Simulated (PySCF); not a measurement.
Isomers of C5H9NOSi, from PBE0-D3(BJ)/def2-SVP geometry optimisation, gas phase in PySCF. One conformer each, no zero-point energy, no frequencies.

Task: Which is lowest in electronic energy at this level?
A. `[CH3:1][O:2][SiH2:3][n:4]1[cH:5][cH:6][cH:7][cH:8]1` with C1–O2–Si3–N4 56°, O2–Si3–N4–C5 71°: A = 3554, B = 1075, C = 1032 MHz, dipole 1.26 D
B. `[N:1]#[C:2][C@@H:3]1[CH2:4][SiH2:5][CH2:6][CH2:7][O:8]1` with C2–C3–C4–Si5 -176°, C3–C4–Si5–C6 39°, C4–Si5–C6–C7 -40°, Si5–C6–C7–O8 56°: A = 3356, B = 1190, C = 929.3 MHz, dipole 4.58 D
C. `[CH3:1][C@:2]1([C:3]#[N:4])[CH2:5][CH2:6][SiH2:7][O:8]1` with C1–C2–C5–C6 -162°, C2–C5–C6–Si7 35°, C5–C6–Si7–O8 -18°, C6–Si7–O8–C2 -5°: A = 2497, B = 1480, C = 1346 MHz, dipole 3.86 D
D. `[N:1]#[C:2][C@@H:3]1[CH2:4][O:5][CH2:6][CH2:7][SiH2:8]1` with C2–C3–C4–O5 179°, C3–C4–O5–C6 74°, C4–O5–C6–C7 -74°, O5–C6–C7–Si8 56°: A = 3030, B = 1304, C = 974.2 MHz, dipole 4.28 D

Result: A. That is `CO[SiH2]n1cccc1`, 13.8 kcal/mol below the next.

```tsv
SMILES	mapped SMILES	E (Eh)	relative (kcal/mol)	relative (kJ/mol)	dipole (D)
CO[SiH2]n1cccc1	[CH3:1][O:2][SiH2:3][n:4]1[cH:5][cH:6][cH:7][cH:8]1	-614.63998	0.0	0.0	1.26
C[C@]1(C#N)CC[SiH2]O1	[CH3:1][C@:2]1([C:3]#[N:4])[CH2:5][CH2:6][SiH2:7][O:8]1	-614.61801	13.8	57.7	3.86
N#C[C@@H]1COCC[SiH2]1	[N:1]#[C:2][C@@H:3]1[CH2:4][O:5][CH2:6][CH2:7][SiH2:8]1	-614.57977	37.8	158.1	4.28
N#C[C@@H]1C[SiH2]CCO1	[N:1]#[C:2][C@@H:3]1[CH2:4][SiH2:5][CH2:6][CH2:7][O:8]1	-614.57387	41.5	173.6	4.58
```

As drawn, the lowest has an aromatic ring and an Si–O bond, which the highest lacks; the highest has a C≡N group and an Si–C bond, which the lowest lacks.

Timing: 4 timed runs behind this (PBE0-D3(BJ)/def2-SVP geometry optimisation; inputs of 17 atoms) took 56 s to 8.3 min of wall time each, on one thread of Intel Xeon at 2.5 GHz (where recorded). Some hosts were shared with other jobs, which can slow a run.
